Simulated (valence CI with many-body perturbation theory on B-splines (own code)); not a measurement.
The numbers below are computed, except where a source is named.
**Hs95+: magnetic and hyperfine properties of the levels**

Level of theory: relativistic CI+MBPT: three valence electrons over a frozen Dirac-Fock core [Ne], radial functions for each j: 11 s, 11 p, 9 d, 7 f, 5 g, 2 h, 1 i, with the one-electron correlation potential Σ1 (screened to all orders), the two-electron term Σ2, the three-electron term Σ3, Breit, model QED; selected single and double excitations, second order for the rest (own B-spline code, finite nucleus).

The last digits are not significant, and no measured levels were compared; by estimate large intervals hold to a few tenths of a per cent, small ones and those within an open d or f shell to about a per cent.

A/g_I is the dipole constant over the nuclear g factor μ/I (μ in nuclear magnetons, uniformly magnetised nucleus), B/Q the quadrupole constant per barn. Both hold the static response of the core; the bare values leave it out. Large factors of s and p1/2 electrons are usually good to 5 to 10 %; those of open d and f shells near neutrality can be off by tens of per cent, and small factors of p3/2, d and f electrons come from cancelling terms and can be off by a factor of two or in sign, in half-filled shells by more. B is blank for J = 1/2, where it vanishes, and for nearly pure S terms. Energies count from the lowest level.

Levels are named by their leading jj configuration (3d3/2^4 stands for four electrons in 3d with j = 3/2), which in mixed levels can hold well under half, so a name can repeat and another be missing. Letters in brackets count levels of one name in rising energy.

```tsv
Level	E (Ry)	g	A/g_I (MHz)	A/g_I bare	B/Q (MHz/b)	B/Q bare
(3s^2 3p1/2) J=1/2	0.00	0.617	2.15e+07	2.12e+07		
(3s 3p1/2^2) J=1/2	23.27	1.985	5.19e+07	5.10e+07		
(3s^2 3p3/2) J=3/2	181.07	1.302	859000	850000	1930000	1910000
(3s 3p1/2 3p3/2) J=3/2 [a]	200.28	1.565	8890000	8740000	1600000	1580000
(3s 3p1/2 3p3/2) J=5/2	202.55	1.300	1.52e+07	1.49e+07	1800000	1780000
(3s 3p1/2 3p3/2) J=3/2 [b]	204.16	0.959	2810000	2780000	605000	603000
(3s 3p1/2 3p3/2) J=1/2	206.19	1.297	-2.31e+07	-2.27e+07		
(3s^2 3d3/2) J=3/2	209.99	0.842	7090	33100	585000	586000
(3s 3p1/2 3d3/2) J=3/2 [a]	225.07	0.574	-3520000	-3440000	430000	434000
(3s 3p1/2 3d3/2) J=5/2	227.54	0.982	1.50e+07	1.47e+07	288000	296000
(3p1/2^2 3p3/2) J=3/2	227.92	1.167	4750000	4680000	1260000	1250000
(3s 3p1/2 3d3/2) J=1/2	231.19	0.413	-2.37e+07	-2.33e+07		
(3s 3p1/2 3d3/2) J=3/2 [b]	233.07	1.244	10000000	9840000	694000	690000
(3s^2 3d5/2) J=5/2	242.11	1.171	223000	231000	360000	361000
(3p1/2^2 3d3/2) J=3/2	252.99	0.765	468000	476000	354000	361000
(3s 3p1/2 3d5/2) J=5/2 [a]	261.76	1.335	4420000	4360000	336000	338000
(3s 3p1/2 3d5/2) J=7/2	263.69	1.207	1.06e+07	1.05e+07	233000	235000
(3s 3p1/2 3d5/2) J=5/2 [b]	264.98	1.016	102000	123000	307000	308000
(3s 3p1/2 3d5/2) J=3/2	265.27	1.113	-1.43e+07	-1.41e+07	189000	191000
(3p1/2^2 3d5/2) J=5/2	289.30	1.172	147000	169000	306000	308000
(3s 3p3/2^2) J=5/2	382.69	1.428	1.11e+07	1.09e+07	141000	139000
(3s 3p3/2^2) J=1/2	387.26	1.940	5.21e+07	5.12e+07		
(3s 3p3/2^2) J=3/2	388.10	1.172	-9390000	-9220000	-117000	-116000
(3s 3p3/2 3d3/2) J=5/2 [a]	406.34	1.190	8370000	8240000	131000	130000
(3p1/2 3p3/2^2) J=3/2	407.73	1.397	4040000	3980000	-153000	-154000
(3s 3p3/2 3d3/2) J=1/2 [a]	408.86	2.127	3.20e+07	3.15e+07		
(3s 3p3/2 3d3/2) J=3/2 [a]	409.18	1.223	-2150000	-2100000	129000	124000
(3s 3p3/2 3d3/2) J=7/2	409.67	1.176	7970000	7850000	2260000	2250000
(3p1/2 3p3/2^2) J=1/2	410.01	0.598	8830000	8710000		
(3s 3p3/2 3d3/2) J=5/2 [b]	410.40	1.097	794000	798000	1190000	1180000
(3s 3p3/2 3d3/2) J=3/2 [b]	413.61	1.014	2880000	2850000	-913000	-902000
(3s 3p3/2 3d3/2) J=5/2 [c]	414.86	1.003	-26400	-8200	706000	707000
(3s 3p3/2 3d3/2) J=1/2 [b]	416.02	0.611	1.61e+07	1.58e+07		
(3p1/2 3p3/2 3d3/2) J=5/2 [a]	430.28	0.941	5400000	5320000	-129000	-126000
(3p1/2 3p3/2 3d3/2) J=3/2 [a]	431.48	0.850	3000000	2960000	-1060000	-1040000
(3p1/2 3p3/2 3d3/2) J=1/2 [a]	431.93	0.161	1.09e+07	1.07e+07		
(3p1/2 3p3/2 3d3/2) J=7/2	432.50	0.981	3610000	3560000	2230000	2220000
(3s 3d3/2^2) J=3/2	434.58	0.793	-6580000	-6450000	92600	90500
(3p1/2 3p3/2 3d3/2) J=5/2 [b]	435.06	1.070	1400000	1400000	1320000	1320000
(3p1/2 3p3/2 3d3/2) J=1/2 [b]	435.58	1.718	1.77e+07	1.74e+07
```

Run time: the calculation behind this took 98 s of wall time on one thread of Arm Neoverse V2. The host was shared with other jobs.
